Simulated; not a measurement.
Series: M@Si12 hexagonal prisms. All species are isolated molecules in the gas phase. Each species was relaxed from one start; no search for lower structures was made at this level. Multiplicities of some members were assumed. In the def2 sets, heavy atoms carry core potentials.

All values below come from B3LYP-D3(BJ)/def2-TZVP // r2SCAN-D4/def2-SVP. B3LYP has the VWN-RPA correlation part, as in Gaussian.

```csv
species,mean distance from the central atom to its bonded neighbours (Å),coordination number
M = W (W@Si12),2.667,12
M = Ru,2.627,12
M = Os,2.640,12
M = V (V@Si12),2.638,12
M = Nb,2.692,12
M = Ta (Ta@Si12),2.698,12
```
